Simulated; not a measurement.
Question: The mean radii <r> (bohr) of the occupied orbitals of an atom or ion are listed with their occupations. Calculated with a radial shooting solver on a logarithmic mesh with Libxc functionals: scalar-relativistic Kohn-Sham, SCAN, spin-polarised, spherical densities, finite nucleus; meta-GGA in the generalised Kohn-Sham scheme; Fermi nuclear charge, rms radius of each element as measured or else 0.836 A^(1/3) + 0.57 fm.

orbital  occ.      <r>
1s down     1  0.01105
1s up       1  0.01105
2s up       1  0.04632
2s down     1  0.04632
2p up       3  0.04520
2p down     3  0.04520
3s up       1   0.1202
3s down     1   0.1202
3p up       3   0.1278
3p down     3   0.1278
3d up       5   0.1174
3d down     5   0.1174
4s up       1   0.2571
4s down     1   0.2571
4p up       3   0.2832
4p down     3   0.2832
4d up       5   0.2926
4d down     5   0.2926
4f up       7   0.2807
4f down     7   0.2807
5s up       1   0.5164
5s down     1   0.5164
5p up       3   0.5889
5p down     3   0.5889
5d up       5   0.6730
5d down     5   0.6729
6s up       1    1.114
6s down     1    1.112
6p up       3    1.394
6p down     3    1.387
5f up       7   0.8920
5f down     7   0.8889
6d up       1    1.931

Name the element and its charge. Open shells, if any, are filled with parallel spins first.

Answer: Z = 105, dubnium, charge +4: Db4+ in [Rn] 5f14 6d1. The 1s radius gives Z: for a bare nucleus <r> = (2 gamma + 1)/(2Z) with gamma = sqrt(1 - (Z/c)^2), 0.01088 bohr for Z = 105, and screening makes it slightly larger (0.01105 here). The occupations add up to 101, and the charge is Z minus that.

The calculation behind this took 0.32 s of wall time on one thread (processor not recorded).
